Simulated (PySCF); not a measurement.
## Electric field gradients and quadrupole coupling constants

C8H20GaO4 (charge -1).
Numbering: `[CH3:1][CH2:2][O:3][Ga-:4]([O:5][CH2:6][CH3:7])([O:8][CH2:9][CH3:10])[O:11][CH2:12][CH3:13]` (hydrogens: H14, H15, H16 on C1; H17, H18 on C2; H19, H20 on C6; H21, H22, H23 on C7; H24, H25 on C9; H26, H27, H28 on C10; H29, H30 on C12; H31, H32, H33 on C13)

Geometry (PBE0-D3(BJ)/def2-SVP, Å), atoms numbered from 1 in this order:
```
atom  x, y, z in Å
C1     1.413    2.165   -2.279
C2     0.002    1.607   -2.424
O3    -0.094    0.288   -2.026
Ga4   -0.244   -0.196   -0.261
O5     0.646    1.110    0.717
C6     0.193    1.503    1.961
C7    -0.997    2.450    1.882
O8     0.505   -1.870   -0.059
C9     1.818   -2.072   -0.444
C10    2.816   -1.549    0.583
O11   -1.974   -0.296    0.366
C12   -2.494   -1.451    0.918
C13   -2.693   -2.568   -0.098
H14    1.698    2.144   -1.215
H15    2.126    1.544   -2.846
H16    1.481    3.204   -2.649
H17   -0.690    2.276   -1.864
H18   -0.307    1.688   -3.490
H19   -0.097    0.640    2.602
H20    1.021    2.011    2.506
H21   -0.741    3.327    1.264
H22   -1.841    1.923    1.410
H23   -1.308    2.804    2.881
H24    2.042   -1.597   -1.425
H25    1.994   -3.161   -0.591
H26    2.661   -2.051    1.552
H27    3.860   -1.715    0.264
H28    2.651   -0.470    0.739
H29   -3.476   -1.214    1.385
H30   -1.860   -1.851    1.742
H31   -3.150   -3.461    0.363
H32   -3.345   -2.224   -0.919
H33   -1.716   -2.850   -0.520
```

Field gradients from the PBE0/pcSseg-1 density (PySCF, non-relativistic), principal values in atomic units, ordered |Vxx| ≤ |Vyy| ≤ |Vzz|:

```json
{"atom": "O3", "Vxx": "-0.5250", "Vyy": "-1.2546", "Vzz": "1.7796"}
{"atom": "Ga4", "Vxx": "0.0146", "Vyy": "0.2055", "Vzz": "-0.2201"}
{"atom": "O5", "Vxx": "-0.4838", "Vyy": "-1.2611", "Vzz": "1.7449"}
{"atom": "O8", "Vxx": "-0.4687", "Vyy": "-1.2739", "Vzz": "1.7426"}
{"atom": "O11", "Vxx": "-0.4904", "Vyy": "-1.2868", "Vzz": "1.7772"}
```

Task: Find the asymmetry η = (Vxx − Vyy)/Vzz and the couplings χ = eQV/h (234.96 MHz × Q in barn × V in au), with Q(17O) = −0.0256 b, Q(69Ga) = 0.171 b.

Result: 
| atom | environment | nucleus | η | χzz (MHz) | χxx (MHz) | χyy (MHz) |
| --- | --- | --- | --- | --- | --- | --- |
| O3 | oxygen bonded to C and Ga | 17O | 0.41 | -10.70 | 3.16 | 7.55 |
| Ga4 | gallium bonded to 4 O | 69Ga | 0.87 | -8.84 | 0.59 | 8.26 |
| O5 | oxygen bonded to C and Ga | 17O | 0.45 | -10.50 | 2.91 | 7.59 |
| O8 | oxygen bonded to C and Ga | 17O | 0.46 | -10.48 | 2.82 | 7.66 |
| O11 | oxygen bonded to C and Ga | 17O | 0.45 | -10.69 | 2.95 | 7.74 |

Task: What is Vzz at O11 in SI units (1 au = 9.71736 × 10²¹ V/m²)?

Result: 1.7772 au = 17.270 × 10²¹ V/m².

Task: And the gradient at the other heavy atoms, for which no coupling is worked out here?

Result: 
```json
{"atom": "C1", "environment": "methyl carbon", "Vzz (au)": "-0.068", "η": "0.64"}
{"atom": "C2", "environment": "sp3 carbon bound to oxygen", "Vzz (au)": "0.233", "η": "0.21"}
{"atom": "C6", "environment": "sp3 carbon bound to oxygen", "Vzz (au)": "0.231", "η": "0.21"}
{"atom": "C7", "environment": "methyl carbon", "Vzz (au)": "-0.066", "η": "0.63"}
{"atom": "C9", "environment": "sp3 carbon bound to oxygen", "Vzz (au)": "0.238", "η": "0.29"}
{"atom": "C10", "environment": "methyl carbon", "Vzz (au)": "-0.058", "η": "0.74"}
{"atom": "C12", "environment": "sp3 carbon bound to oxygen", "Vzz (au)": "0.239", "η": "0.22"}
{"atom": "C13", "environment": "methyl carbon", "Vzz (au)": "-0.062", "η": "0.69"}
```

Were the hydrogens deuterons (Q(2H) = 0.00286 b), χzz would run from 177 kHz (H24) to 198 kHz (H15, H32, H26, H21 and 4 more).

The structure is a single PBE0-D3(BJ)/def2-SVP conformer in the gas phase; no vibrational or solvent corrections. The calculation is non-relativistic, for gallium too. The pcSseg-1 basis has no diffuse functions, a weakness for an anion. A larger basis could move these couplings by a tenth or more.

Time and hardware: the PBE0/pcSseg-1 NMR shielding run behind this (33 atoms in its input) took 91 s of wall time on 2 threads of AMD EPYC 9R45, with a peak memory of 2.8 GiB. The host was shared with other jobs, which can slow a run.
